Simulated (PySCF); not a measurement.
**Radial density of Rn⁺ (radon, charge +1)**

UHF, [Xe] 4f14 5d10 6s2 6p5, 2P determinant. Computed with PySCF 2.14 in cc-pVTZ-PP with ECP60MDF (5s4p3d1f, 39 functions), with scalar relativity through the core potential. This is the valence pseudo-density: the core potential removes the inner electrons and smooths the orbitals near the nucleus.

| r (bohr) | 4πr²ρ (e/bohr) | 4πr²(ρα − ρβ) |
| --- | --- | --- |
| 0.00274 | 1.443e-05 | 0.0000 |
| 0.00461 | 3.947e-05 | 0.0000 |
| 0.00776 | 0.0001019 | 0.0000 |
| 0.0131 | 0.0002295 | 0.0000 |
| 0.0220 | 0.0004089 | 0.0000 |
| 0.0369 | 0.0005967 | 0.0000 |
| 0.0621 | 0.0007150 | 0.0000 |
| 0.104 | 0.001972 | 0.0000 |
| 0.176 | 0.01749 | 0.0002 |
| 0.296 | 0.3282 | 0.0028 |
| 0.497 | 7.478 | 0.0620 |
| 0.836 | 25.35 | 0.0469 |
| 1.41 | 9.464 | 0.2592 |
| 2.37 | 3.511 | 0.5246 |
| 3.98 | 0.3805 | 0.0610 |
| 6.69 | 0.007506 | 0.0013 |

Energies and moments cover only the electrons outside the core potential. Spin-orbit coupling, absent here, splits the open shell strongly.

The PySCF run behind this took 0.18 s of wall time on one thread of Arm Neoverse V1. The host was shared, so the time is rough. Work shared with other runs, such as the integrals, isn't counted.
